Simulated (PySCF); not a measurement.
ClPb (SMILES [Cl][Pb]), doublet, at a GFN2-xTB geometry (such geometries of metal compounds can be far from the true shape) (the spin is typed, not shown lowest) (core potentials on Pb).

Here is a job for PySCF.
```python
from pyscf import gto, scf, dft

mol = gto.Mole()
mol.atom = '''
    Pb   -0.000000   -0.000000   -0.434725
    Cl    0.000000    0.000000    2.096907
'''
mol.basis = 'def2-tzvp'
mol.ecp = {'Pb': 'def2-tzvp'}
mol.charge = 0
mol.spin = 1
mol.verbose = 3
mol.build()

mf = dft.UKS(mol)
mf.xc = 'camb3lyp'
mf.grids.atom_grid = (99, 590)
mf.grids.prune = None
mf.kernel()
```

Question: What does this run give for the <S^2>, total energy, number of basis functions, Mulliken (on the basis functions themselves) charges in atom order?

Answer: 
* **<S^2>**: 0.752
* **total energy**: -653.106611 Ha
* **number of basis functions**: 87
* **Mulliken (on the basis functions themselves) charges in atom order**: Pb1 0.44, Cl2 -0.44

These values belong to the state on which the SCF converged, which isn't shown to be the lowest.
